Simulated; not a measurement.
```yaml
crystal:
  periodic: [false, false, false]
  atoms:
    - {symbol: Be, position_ang: [0.289721, -0.382680, -0.002201]}
    - {symbol: C, position_ang: [0.272903, -0.377343, 1.670174]}
    - {symbol: C, position_ang: [1.236782, -0.463999, 2.569629]}
    - {symbol: H, position_ang: [1.186782, -0.513999, 2.269629]}
    - {symbol: H, position_ang: [-1.833328, -0.059425, 1.907629]}
    - {symbol: H, position_ang: [-0.872932, -0.201348, 3.482048]}
    - {symbol: C, position_ang: [0.279767, -0.352691, -1.674376]}
    - {symbol: C, position_ang: [0.416994, 0.784703, -2.380530]}
    - {symbol: H, position_ang: [0.159749, -1.264915, -2.279887]}
    - {symbol: H, position_ang: [0.544227, 1.762453, -1.897820]}
    - {symbol: H, position_ang: [0.411204, 0.811154, -3.478528]}
basis:
  gaussian: {orbitals: def2-TZVP}
hamiltonian: {xc: {name: BLYP}}
```

```sh
$ dft run in.yaml --threads 2 --pin off --events-out ev --progress --plain --max-ram 4352MiB
```

It prints (some lines left out):

```
Functional definition: BLYP
1125 factors; their error is unknown
mean field evaluation 1: about -4481.7215 eV, gradient 1.6e2 eV
mean field evaluation 2: about -4272.5502 eV, gradient 2.3e2 eV
mean field evaluation 4: about -4515.3629 eV, gradient 1.0e2 eV
mean field evaluation 8: about -4546.8465 eV, gradient 3.9e0 eV
mean field evaluation 16: about -4546.8643 eV, gradient 8.2e-2 eV
mean field -4546.86429325 eV, -167.0941808018 hartree, gradient 7.7e-5 eV, S^2 0.000000; 0 other end points of the search recorded, 0 dependent functions left out
reference -4546.86472232 eV, -167.0941965696 hartree; 17, 17 occupied and 162, 162 virtual orbitals, 1125 factors
Total energy: -4546.86472232 eV, -167.0941965696 hartree
```

Q: What is wrong with this run?

A: One atom was put on top of another. Self-consistency was reached. The result belongs to that input, not to the species as meant.

Timing: the run behind this (11 atoms in its input) took 4.1 s (wall time) on 2 threads of Arm Neoverse N1. The host was shared, and the program was a development build.
